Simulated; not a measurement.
C4H6Mg⁺, that is Mg(vinyl)2 with one electron fewer. The state is a doublet with charge 1. Geometry PBE0-D4/def2-SVP, that of the neutral singlet; atoms count from 1.

```
atom    x (Å)    y (Å)    z (Å)
 Mg1   0.0814  -0.0578  -0.0067
  C2   1.0566   1.5027  -0.9819
  C3   0.9239   1.7179  -2.3027
  H4   1.7226   2.2174  -0.4710
  H5   0.2939   1.0905  -2.9500
  H6   1.4347   2.5356  -2.8335
  C7  -0.9002  -1.6114   0.9725
  C8  -1.0482  -1.6325   2.3090
  H9  -1.3367  -2.4808   0.4543
 H10  -0.6675  -0.8360   2.9648
 H11  -1.5607  -2.4456   2.8452
```

Estimate the Mulliken populations from the PBE0/def2-TZVP orbitals of the program.


| atom | charge (e) | spin (α − β) |
| --- | --- | --- |
| Mg1 | 0.66 | -0.02 |
| C2 | -0.18 | 0.45 |
| C3 | -0.25 | -0.06 |
| H4 | 0.21 | 0.05 |
| H5 | 0.18 | 0.03 |
| H6 | 0.21 | 0.05 |
| C7 | -0.18 | 0.45 |
| C8 | -0.25 | -0.06 |
| H9 | 0.21 | 0.05 |
| H10 | 0.18 | 0.03 |
| H11 | 0.21 | 0.05 |
Mulliken values and Mayer orders depend strongly on the basis.

Where does the spin sit?

Summed by element: Mg -0.02, C 0.77, H 0.25, of 1 unpaired in all. Largest on single atoms: C2 0.45, C7 0.45, C3 -0.06.

And the Mayer bond orders between bonded heavy atoms (over 0.3)?

Mg1–C2 0.67 (2.08 Å); Mg1–C7 0.67 (2.08 Å); C2–C3 2.00 (1.34 Å); C7–C8 2.00 (1.34 Å).
